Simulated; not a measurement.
One change: `O[SiH2]OCF` becomes `O[SiH2]OC[SiH3]`.

PBE0-D4/def2-TZVP geometries, multiplicity 1. Each molecule was computed in one conformer, which needn't be the lowest.

```
                                          property  `O[SiH2]OCF`
           HOMO–LUMO gap (ωB97M-V/def2-TZVPP) / eV         13.12
                 LUMO energy (PBE/def2-TZVPP) / eV         -0.57
    size of the dipole moment (PBE/def2-TZVPP) / D          2.37
                LUMO energy (PBE0/def2-TZVPP) / eV          0.31
             HOMO–LUMO gap (B3LYP/def2-TZVPP) / eV          8.66
size of the dipole moment (ωB97M-V/def2-TZVPP) / D          2.48
```

Q: What does the change do to each property? (An estimate is asked.)

A: The calculation gave: 
```tsv
property	`O[SiH2]OC[SiH3]`	shift
HOMO–LUMO gap (ωB97M-V/def2-TZVPP) / eV	11.96	-1.16
LUMO energy (PBE/def2-TZVPP) / eV	-0.54	0.03
size of the dipole moment (PBE/def2-TZVPP) / D	1.96	-0.41
LUMO energy (PBE0/def2-TZVPP) / eV	0.31	0.00
HOMO–LUMO gap (B3LYP/def2-TZVPP) / eV	7.60	-1.06
size of the dipole moment (ωB97M-V/def2-TZVPP) / D	2.05	-0.43
```

Dipoles are sizes alone; their direction can turn.

B3LYP here is the variant with VWN-RPA as its local correlation; programs differ in this.

Positive LUMOs are unbound, so they and the gaps depend on the basis.

Wall times of runs on species here (10 to 13 atoms): PBE0-D4/def2-TZVPP single point (2 runs), 3.7 to 3.9 s each; wB97M-V/def2-TZVPP single point (2 runs), 14 to 15 s each; PBE0-D4/def2-TZVP relaxation (2 runs), 56 s to 2.8 min each. They ran on 4 threads of Arm Neoverse N1 or Arm Neoverse V1. The hosts were shared, so the times are rough. The program was a development build.
